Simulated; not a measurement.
Born–Oppenheimer molecular dynamics of BH4NOSSi (9 atoms, charge 0, multiplicity 1). It starts at the highest image of a converged band. Of that band: Neighbouring images differ by up to 2.6 eV, so the band resolves the path poorly. A vibrational analysis at the climbing image gives 2 clearly imaginary modes (1773i, 75i cm⁻¹): a point of higher order, so a lower path passes nearby.

Method: UKS PBE0-D4/def2-SVP.

| Property | Result |
| --- | --- |
| ensemble | NVE (velocity Verlet) |
| time step | 0.5 fs |
| steps asked | 180 |
| starting velocities drawn for | 100 K |
| seed | 11188 |

Frames 0.5 fs apart, positions in Å, forces in eV/Å.

Velocities at 80.0 fs (Å/ps):

```
N 0.87 2.23 -4.04
Si 7.42 -3.98 5.55
S -0.34 1.03 2.14
B -25.64 7.61 -20.67
O 5.77 -5.14 6.55
H -2.25 -7.62 -7.64
H 22.75 0.34 -4.54
H -14.82 23.67 17.91
H -30.49 30.72 -54.38
```

```xyz
9
Properties=species:S:1:pos:R:3:forces:R:3 time_fs=80.0 energy_less_start_eV=-1.154 T=1374
N 0.491 1.082 1.199 -0.02 -1.34 0.42
Si 0.618 -0.579 0.663 -0.13 0.86 0.23
S 1.871 -0.079 -1.045 -0.26 -0.18 -0.52
B -2.546 -0.557 -1.520 3.35 3.48 -0.63
O -2.184 -1.387 -0.736 -0.95 -1.23 0.32
H 0.998 1.888 0.872 0.15 0.36 -0.29
H 0.146 1.197 2.143 -0.16 0.30 0.22
H 1.141 -0.927 -1.816 0.39 -0.05 -0.01
H -1.894 0.580 -1.972 -2.37 -2.20 0.26
9
Properties=species:S:1:pos:R:3:forces:R:3 time_fs=80.5 energy_less_start_eV=-1.115 T=1331
N 0.491 1.083 1.197 -0.04 -1.53 0.33
Si 0.621 -0.581 0.666 -0.14 0.90 0.23
S 1.871 -0.079 -1.044 -0.16 -0.06 -0.41
B -2.558 -0.553 -1.531 3.83 2.39 0.37
O -2.181 -1.390 -0.733 -1.41 -0.05 -0.75
H 0.997 1.885 0.868 0.23 0.49 -0.36
H 0.157 1.198 2.141 -0.23 0.32 0.38
H 1.134 -0.916 -1.807 0.29 -0.18 -0.14
H -1.912 0.592 -1.998 -2.37 -2.29 0.35
9
Properties=species:S:1:pos:R:3:forces:R:3 time_fs=81.0 energy_less_start_eV=-1.076 T=1289
N 0.492 1.084 1.195 -0.03 -1.63 0.27
Si 0.625 -0.583 0.669 -0.15 0.94 0.24
S 1.871 -0.078 -1.043 -0.05 0.06 -0.31
B -2.570 -0.548 -1.541 4.24 1.40 1.27
O -2.179 -1.392 -0.730 -1.84 0.98 -1.71
H 0.996 1.883 0.863 0.28 0.55 -0.39
H 0.167 1.199 2.140 -0.28 0.34 0.49
H 1.128 -0.904 -1.799 0.18 -0.31 -0.27
H -1.936 0.600 -2.024 -2.34 -2.32 0.41
9
Properties=species:S:1:pos:R:3:forces:R:3 time_fs=81.5 energy_less_start_eV=-1.046 T=1256
N 0.492 1.085 1.193 -0.01 -1.65 0.24
Si 0.629 -0.585 0.671 -0.15 0.96 0.24
S 1.870 -0.077 -1.042 0.06 0.16 -0.21
B -2.580 -0.543 -1.551 4.58 0.51 2.06
O -2.176 -1.395 -0.727 -2.23 1.87 -2.55
H 0.997 1.882 0.857 0.27 0.54 -0.40
H 0.177 1.201 2.140 -0.31 0.35 0.54
H 1.122 -0.894 -1.791 0.08 -0.43 -0.39
H -1.965 0.601 -2.050 -2.29 -2.32 0.46
9
Properties=species:S:1:pos:R:3:forces:R:3 time_fs=82.0 energy_less_start_eV=-1.028 T=1237
N 0.492 1.085 1.191 0.04 -1.57 0.25
Si 0.632 -0.586 0.674 -0.16 0.98 0.25
S 1.870 -0.077 -1.041 0.16 0.25 -0.12
B -2.590 -0.538 -1.561 4.83 -0.29 2.74
O -2.174 -1.397 -0.724 -2.56 2.61 -3.25
H 0.998 1.882 0.850 0.22 0.45 -0.37
H 0.186 1.204 2.141 -0.31 0.34 0.52
H 1.116 -0.884 -1.784 -0.02 -0.53 -0.50
H -2.000 0.598 -2.073 -2.21 -2.26 0.48
9
Properties=species:S:1:pos:R:3:forces:R:3 time_fs=82.5 energy_less_start_eV=-1.029 T=1237
N 0.493 1.085 1.190 0.10 -1.41 0.30
Si 0.636 -0.588 0.677 -0.16 1.00 0.25
S 1.870 -0.076 -1.040 0.23 0.32 -0.06
B -2.599 -0.533 -1.570 5.00 -1.02 3.33
O -2.173 -1.399 -0.722 -2.83 3.22 -3.83
H 0.999 1.883 0.842 0.13 0.31 -0.31
H 0.195 1.208 2.144 -0.28 0.33 0.42
H 1.111 -0.876 -1.778 -0.09 -0.61 -0.58
H -2.040 0.588 -2.096 -2.10 -2.14 0.47
9
Properties=species:S:1:pos:R:3:forces:R:3 time_fs=83.0 energy_less_start_eV=-1.047 T=1258
N 0.493 1.084 1.188 0.18 -1.19 0.39
Si 0.639 -0.590 0.680 -0.17 1.00 0.26
S 1.870 -0.076 -1.039 0.28 0.35 -0.03
B -2.606 -0.528 -1.578 5.07 -1.72 3.84
O -2.172 -1.400 -0.721 -3.06 3.72 -4.29
H 1.001 1.886 0.834 0.01 0.12 -0.22
H 0.203 1.212 2.147 -0.24 0.30 0.26
H 1.105 -0.869 -1.773 -0.13 -0.65 -0.63
H -2.086 0.574 -2.118 -1.94 -1.94 0.43
9
Properties=species:S:1:pos:R:3:forces:R:3 time_fs=83.5 energy_less_start_eV=-1.082 T=1296
N 0.494 1.084 1.186 0.25 -0.94 0.50
Si 0.643 -0.591 0.683 -0.18 1.00 0.26
S 1.870 -0.075 -1.038 0.29 0.35 -0.03
B -2.612 -0.524 -1.585 5.05 -2.41 4.31
O -2.171 -1.401 -0.720 -3.22 4.11 -4.66
H 1.003 1.888 0.825 -0.11 -0.09 -0.13
H 0.210 1.218 2.152 -0.19 0.27 0.07
H 1.099 -0.864 -1.770 -0.14 -0.66 -0.64
H -2.135 0.555 -2.139 -1.75 -1.64 0.33
9
Properties=species:S:1:pos:R:3:forces:R:3 time_fs=84.0 energy_less_start_eV=-1.127 T=1345
N 0.494 1.083 1.185 0.32 -0.70 0.62
Si 0.647 -0.592 0.686 -0.18 0.99 0.26
S 1.870 -0.075 -1.037 0.26 0.31 -0.06
B -2.617 -0.520 -1.592 4.94 -3.12 4.75
O -2.171 -1.401 -0.720 -3.34 4.42 -4.94
H 1.004 1.891 0.815 -0.23 -0.28 -0.04
H 0.217 1.223 2.156 -0.14 0.23 -0.14
H 1.092 -0.860 -1.769 -0.12 -0.62 -0.62
H -2.189 0.532 -2.159 -1.52 -1.24 0.17
9
Properties=species:S:1:pos:R:3:forces:R:3 time_fs=84.5 energy_less_start_eV=-1.177 T=1400
N 0.495 1.082 1.183 0.38 -0.47 0.74
Si 0.650 -0.594 0.689 -0.18 0.98 0.27
S 1.869 -0.074 -1.036 0.21 0.25 -0.13
B -2.622 -0.516 -1.597 4.76 -3.86 5.19
O -2.171 -1.401 -0.720 -3.41 4.65 -5.14
H 1.005 1.892 0.806 -0.33 -0.45 0.04
H 0.223 1.230 2.160 -0.09 0.19 -0.33
H 1.085 -0.858 -1.769 -0.06 -0.56 -0.56
H -2.247 0.506 -2.178 -1.27 -0.73 -0.07
9
Properties=species:S:1:pos:R:3:forces:R:3 time_fs=85.0 energy_less_start_eV=-1.229 T=1458
N 0.495 1.081 1.182 0.42 -0.28 0.85
Si 0.654 -0.595 0.692 -0.19 0.96 0.27
S 1.869 -0.073 -1.035 0.12 0.15 -0.22
B -2.624 -0.514 -1.601 4.54 -4.60 5.62
O -2.172 -1.400 -0.722 -3.44 4.81 -5.26
H 1.005 1.893 0.796 -0.41 -0.57 0.10
H 0.230 1.237 2.163 -0.05 0.14 -0.50
H 1.078 -0.857 -1.770 0.03 -0.47 -0.48
H -2.308 0.478 -2.198 -1.02 -0.14 -0.38
9
Properties=species:S:1:pos:R:3:forces:R:3 time_fs=85.5 energy_less_start_eV=-1.284 T=1520
N 0.496 1.080 1.181 0.44 -0.15 0.93
Si 0.657 -0.596 0.695 -0.19 0.94 0.28
S 1.869 -0.073 -1.034 0.02 0.04 -0.33
B -2.627 -0.513 -1.604 4.31 -5.29 6.02
O -2.173 -1.398 -0.724 -3.41 4.89 -5.31
H 1.004 1.892 0.787 -0.45 -0.64 0.14
H 0.236 1.244 2.165 -0.03 0.10 -0.62
H 1.071 -0.857 -1.773 0.13 -0.36 -0.38
H -2.371 0.451 -2.218 -0.81 0.47 -0.73
```

Of the whole run (90 fs, mean temperature of the second half 1695 K): The conserved energy stayed within 0.94 meV per atom of its start (net change -0.63 meV per atom), so the integration is sound. The system heated up, since it started high on the potential surface and ran downhill. A run of 0.09 ps of so small a system gives no equilibrium averages. The orbitals stay closed-shell, which can raise the energy where a bond breaks towards radicals; this wasn't checked here.

Run time: 7.2 min on 2 threads of AMD EPYC 9R14 (Zen 4), on a shared host, peak memory 0.32 GiB.
